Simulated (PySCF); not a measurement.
EPR parameters of C6H14N

Species: C₆H₁₄N (doublet state).
Cartesian coordinates in Å at the GFN2-xTB level; atoms count from 1:
```xyz
21
C6H14N angstrom
C     -0.107   -0.108    1.535
C     -0.129    0.003    0.064
C     -0.559    1.405   -0.372
C      1.254   -0.370   -0.524
C      2.371    0.554   -0.058
C     -1.151   -1.026   -0.506
N     -2.480   -0.744    0.004
H     -0.475    0.682    2.160
H      0.249   -1.008    2.001
H     -0.422    1.529   -1.443
H     -1.611    1.542   -0.140
H      0.020    2.164    0.147
H      1.491   -1.393   -0.222
H      1.191   -0.350   -1.614
H      2.388    0.604    1.029
H      2.237    1.559   -0.449
H      3.333    0.181   -0.405
H     -0.796   -2.040   -0.259
H     -1.185   -0.933   -1.595
H     -2.477   -0.827    1.017
H     -3.151   -1.406   -0.369
```

The hyperfine couplings belong to this conformer and change with its torsions.

The species is `[CH2][C@@](C)(CC)CN` [radical].

Computed with UKS B3LYP, pcH-1 on C H N, non-relativistic, mean-field spin-orbit, GIAO (PySCF). One conformer (not necessarily the lowest) at the GFN2-xTB geometry, without solvent, vibrations or thermal averaging. The geometry wasn't refined by DFT: couplings that depend on bond lengths, twists or pyramidal angles can differ widely from those at the functional's own minimum. The SCF solution wasn't tested for stability.

```
g1, g2, g3        : 2.00218, 2.00273, 2.00308
g_iso             : 2.00266
Form of g         : rhombic: the two nearest values differ by 39 % of g3 − g1
⟨S²⟩              : 0.7537 (exact 0.7500)
α and β electrons : 29, 28
Basis functions   : 315
```

Isotropic coupling and dipolar principal values T1 to T3, in mT (MHz turned into mT with g_iso):

```
atom  isotope  a_iso     T1     T2    T3  Mulliken spin population
  C1      13C   3.12  -2.86  -2.84  5.71                      1.07
  C2      13C  -1.09  -0.07   0.00  0.06                     -0.08
  C3      13C   0.07  -0.04  -0.02  0.07                      0.00
  C4      13C   1.51  -0.15  -0.13  0.27                      0.03
  C5      13C   0.15  -0.06  -0.01  0.08                      0.01
  C6      13C   2.11  -0.19  -0.17  0.36                      0.04
  N7      14N   0.00  -0.04  -0.01  0.05                      0.01
  H8       1H  -2.29  -1.41   0.03  1.38                     -0.05
  H9       1H  -2.20  -1.38   0.00  1.38                     -0.05
 H10       1H  -0.07  -0.06  -0.06  0.12                      0.00
 H11       1H  -0.05  -0.10  -0.09  0.20                      0.00
 H12       1H  -0.06  -0.13  -0.11  0.23                      0.00
 H13       1H  -0.09  -0.14  -0.09  0.23                      0.00
 H14       1H   0.13  -0.11  -0.05  0.16                      0.00
 H15       1H   0.03  -0.23  -0.12  0.35                      0.00
 H16       1H   0.03  -0.07  -0.06  0.13                      0.00
 H17       1H  -0.04  -0.06  -0.04  0.10                      0.00
 H18       1H  -0.13  -0.16  -0.09  0.25                      0.00
 H19       1H   0.24  -0.13  -0.06  0.18                      0.00
 H20       1H  -0.11  -0.28  -0.12  0.39                      0.00
 H21       1H  -0.07  -0.09  -0.05  0.14                      0.00
```

The largest Mulliken spin populations are on C1 (+1.07) and C2 (-0.08). No atom but C1 exceeds +0.15. The angles at C1 add up to 360.0°, so it is planar; its axial dipolar tensor and the negative couplings of its protons fit spin in a p orbital normal to that plane.

Axes: g2 points within 15° of the C1–C2 bond.

Under fast tumbling the dipolar parts average out, and these isotropic splittings remain (the largest six): 2 × 1H (H8/H9, I = 1/2, 3 lines) with 2.25 mT, 1 × 1H (H19, I = 1/2, 2 lines) with 0.24 mT, 1 × 1H (H14, I = 1/2, 2 lines) with 0.13 mT, 1 × 1H (H18, I = 1/2, 2 lines) with 0.13 mT, 1 × 1H (H13, I = 1/2, 2 lines) with 0.09 mT and 2 × 1H (H20/H21, I = 1/2, 3 lines) with 0.09 mT.

Means are taken over nuclei equivalent by connectivity, which assumes that they swap fast.

The 13C coupling of C1 (87.5 MHz) shows only in satellite lines or after enrichment, since that isotope makes up about 1.07 % of natural carbon.

Examples of negative spin density at the nucleus (bohr⁻³): C2 (-0.0273) and H8/H9 (-0.0141).

Cost: the PySCF run behind this (21 atoms in its input) took 83 s (wall time) on one thread of Intel Xeon at 2.6 GHz, with a peak memory of 1 GiB. The host was shared, so the time is rough.
